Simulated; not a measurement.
Task: The table gives one normalised radial function P(r) = r R(r) of Ds13+ in [Xe] 4f14 5d9 5f14 6s2 6p4 (r in bohr). All-electron calculation, scalar-relativistic Kohn-Sham, LDA (Slater exchange, Perdew-Wang correlation), spin-polarised, spherical densities, finite nucleus; open shells are filled with parallel spins first (spin-orbit coupling, left out, can overturn this in heavy ions); Fermi nuclear charge, rms radius 6.05 fm (estimated from 0.836 A^(1/3) + 0.57 fm). Program: a radial shooting solver on a logarithmic mesh with Libxc functionals.

| r | P |
|---|---|
| 0.001624 | 0.0000 |
| 0.002165 | 0.0000 |
| 0.002865 | 0.0000 |
| 0.003791 | 0.0000 |
| 0.005056 | 0.0000 |
| 0.00669 | 0.0001 |
| 0.008923 | 0.0004 |
| 0.01181 | 0.0010 |
| 0.01562 | 0.0026 |
| 0.02083 | 0.0068 |
| 0.02757 | 0.0169 |
| 0.03677 | 0.0411 |
| 0.04865 | 0.0914 |
| 0.06437 | 0.1873 |
| 0.08585 | 0.3504 |
| 0.1136 | 0.5586 |
| 0.1515 | 0.7378 |
| 0.2005 | 0.7155 |
| 0.2652 | 0.3484 |
| 0.3538 | -0.3526 |
| 0.4681 | -1.0337 |
| 0.6243 | -1.3277 |
| 0.826 | -1.1199 |
| 1.093 | -0.6663 |
| 1.458 | -0.2608 |
| 1.929 | -0.0633 |
| 2.572 | -0.0074 |
| 3.404 | -0.0004 |

Which n and l does it have? It may be an empty orbital.

Result: n = 5, l = 3: the number of nodes gives n - l - 1 = 1, the rise at small r (about r^(l+1), flatter next to the nucleus through relativity) gives l, and the extent must fit the shell. The curve is that of 5f down; the table hardly tells the two spins apart. 5f down: eigenvalue -274.66 eV, 1 radial node at r = 0.309 bohr, <r> = 0.714 bohr, 90 % of the charge inside 1.07 bohr.

The run behind this took 0.42 s of wall time on one thread (processor not recorded).
